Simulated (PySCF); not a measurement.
C₂H₃N (charge 0, multiplicity 1)

These are B3LYP-D3(BJ)/def2-TZVP in PySCF 2.14.0 values and carry that method's errors. In this run the bonds changed from the drawn structure C=C[N]: the ring closed to 2H-azirine (C1=NC1), and the values are for that ring.

```
Item                                            Value
-------------  --------------------------------------
HOMO                                         -7.74 eV
dipole moment                                  2.18 D
LUMO                                         -0.81 eV
HOMO–LUMO gap                                 6.93 eV
total energy                             -132.7379 Ha
cost           about 12 core-seconds (a rough figure)
```

```xyz
6

C     -0.6170    -0.0542    -0.1034
C      0.8027     0.1752     0.0554
N      0.4475    -0.8178     0.7186
H     -0.9993    -0.5629    -0.9811
H     -1.3370     0.5235     0.4651
H      1.7032     0.7362    -0.1547
```
